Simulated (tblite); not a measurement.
C7H11BSi.
SMILES with atom numbers: `[BH2:1][c:2]1[cH:3][cH:4][cH:5][cH:6][c:7]1[SiH2:8][CH3:9]` (hydrogens: H10, H11 on B1; H12 on C3; H13 on C4; H14 on C5; H15 on C6; H16, H17 on Si8; H18, H19, H20 on C9)

Computed with GFN2-xTB (tblite), gas phase: L-BFGS steps from a force-field or distance-geometry start until the largest atomic force falls under 0.01 eV/Å.

Geometry at step 0:
```
atom  x, y, z in Å
B1     -0.5220    2.3184    0.6412
C2     -0.9635    0.8412    0.3134
C3     -2.2933    0.5340    0.0912
C4     -2.6693   -0.7759   -0.2025
C5     -1.7362   -1.7971   -0.2373
C6     -0.4132   -1.4756   -0.0107
C7     -0.0125   -0.1607    0.2723
Si8     1.7766    0.1782    0.5821
C9      2.8743   -0.4132   -0.7966
H10     0.4293    2.7565    0.0780
H11    -1.4541    3.0865    0.6657
H12    -3.0752    1.2927    0.1181
H13    -3.7366   -0.9477   -0.3576
H14    -2.0339   -2.8094   -0.4666
H15     0.3339   -2.2752   -0.0468
H16     1.9887    1.6143    0.7378
H17     2.0880   -0.4743    1.8680
H18     2.2775   -0.8632   -1.6059
H19     3.4382    0.4653   -1.2260
H20     3.6981   -1.0841   -0.4208
```

Q: Give the atomic forces at this geometry.

A: 
```
atom  Fx (eV/Å)  Fy (eV/Å)  Fz (eV/Å)
  B1     -1.407      0.546     -2.191
  C2      0.446      1.560      0.938
  C3     -0.769     -0.728     -0.228
  C4     -0.647      0.588      0.115
  C5     -0.068      0.273     -0.108
  C6      0.454     -0.088      0.036
  C7     -0.287     -1.511     -0.486
 Si8      0.526      0.345      1.096
  C9      1.665      0.115     -0.853
 H10     -0.286     -0.102      0.682
 H11      0.640     -0.295      0.722
 H12      0.355     -0.113      0.046
 H13      0.370     -0.239     -0.052
 H14     -0.008     -0.020      0.056
 H15     -0.207      0.326      0.033
 H16      0.285     -0.086      0.203
 H17      0.076     -0.021     -0.003
 H18      0.648     -0.038      0.350
 H19     -0.677     -0.884      0.240
 H20     -1.108      0.371     -0.594
```

The largest, 2.66 eV/Å, acts on B1; the rms over all components is 0.662 eV/Å. The forces sum to zero within rounding, as they must for an isolated molecule in no field.

Q: Give the force on B1 in Eh/bohr and in nN.

A: 2.660 eV/Å ÷ 51.422 = 0.05174 Eh/bohr, and 2.660 eV/Å × 1.602 = 4.26 nN.

Q: How far is this geometry from the end of the optimisation?

A: 0.724 eV above it, and 0.823 Å rms away after alignment. The bonds farthest from their final lengths, with half the difference of the two atoms' forces along the bond (positive lengthens):

```json
{"bond": "C7–Si8", "now (Å)": "1.847", "final (Å)": "1.896", "force along bond (eV/Å)": "+0.70"}
{"bond": "C9–H19", "now (Å)": "1.129", "final (Å)": "1.086", "force along bond (eV/Å)": "-1.18"}
{"bond": "Si8–C9", "now (Å)": "1.859", "final (Å)": "1.900", "force along bond (eV/Å)": "+1.10"}
{"bond": "C9–H20", "now (Å)": "1.127", "final (Å)": "1.086", "force along bond (eV/Å)": "-1.05"}
{"bond": "B1–H11", "now (Å)": "1.208", "final (Å)": "1.171", "force along bond (eV/Å)": "-1.03"}
{"bond": "B1–C2", "now (Å)": "1.576", "final (Å)": "1.544", "force along bond (eV/Å)": "-1.06"}
```

The angle farthest from its final value is C2–B1–H11, 112.6° against 119.3°.

Of the 6 listed bonds off by 0.010 Å or more, this force points towards the final length in 6.

What follows is the cost of the whole relaxation. The run took 1.8 s of wall time on one thread of an Arm Neoverse V1, shared host.
